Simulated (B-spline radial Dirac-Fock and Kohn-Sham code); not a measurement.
## Radiative decay of the 2p1/2 hole in Pa³⁺

System: Pa³⁺, configuration 1s2 2s2 2p6 3s2 3p6 3d10 4s2 4p6 4d10 4f14 5s2 5p6 5d10 5f2 6s2 6p6.

Input of the calculation (task.json; shells as n, l, electrons):

```json
{"items": [{
  "Z": 91,
  "q": 3,
  "cfg": [[1, 0, 2], [2, 0, 2], [2, 1, 6], [3, 0, 2], [3, 1, 6], [3, 2, 10], [4, 0, 2], [4, 1, 6], [4, 2, 10], [4, 3, 14], [5, 0, 2], [5, 1, 6], [5, 2, 10], [5, 3, 2], [6, 0, 2], [6, 1, 6]],
  "A": 231,
  "rrms": 5.6995,
  "do": ["binding", "quiet", "decay"],
  "holes": ["K", "L1", "L2", "L3", "M1", "M2", "M3", "M4", "M5", "N1", "N2", "N3", "N4", "N5", "N6", "N7"]
}]}
```

Run with: `python xray_run.py task.json out`

Method: independent-particle rates on relativistic LDA orbitals of the hole state (multipoles up to L = 3, Coulomb Auger matrix elements, transition energies from Dirac-Fock). Computed with a B-spline atomic structure program.

```
       line  multipole  energy (eV)  width (meV)  share (%)
 Lη (L2-M1)         E1      14941.0         83.6       2.09
      L2-M3         E2      16132.5         4.21      0.105
Lβ1 (L2-M4)         E1      16702.8         3070       76.6
Lγ5 (L2-N1)         E1      18921.4         22.8      0.568
      L2-N3         E2      19301.1         1.26     0.0315
Lγ1 (L2-N4)         E1      19561.6          684       17.1
      L2-N6         E2      19945.6         4.16      0.104
      L2-O1         E1      20000.7         5.84      0.146
Lγ6 (L2-O4)         E1      20212.9          132       3.28
      L2-P1         E1      20266.0         1.23     0.0307
```

The listed lines hold 100.0 % of the radiative rate. The radiative width is 4.01 eV in the length form and 4.11 eV in the velocity form; the two differ because the transition energies are not eigenvalue differences of the potential that gave the orbitals.
